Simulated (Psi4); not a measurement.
sodium atom (Na), doublet.

Here is a job for Psi4.
```
memory 2 GB

molecule mol {
0 2
Na    0.000000    0.000000    0.000000
}

set {
  basis pcseg-2
  reference uhf
}

energy('scf')
print_variables()
```

### Question
What does this run give for the <S^2>, number of basis functions, total energy?

### Answer

The <S^2> is 0.750, the number of basis functions is 19 and the total energy comes out as -161.8474 Eh.

These values belong to the state on which the SCF converged, which isn't shown to be the lowest.
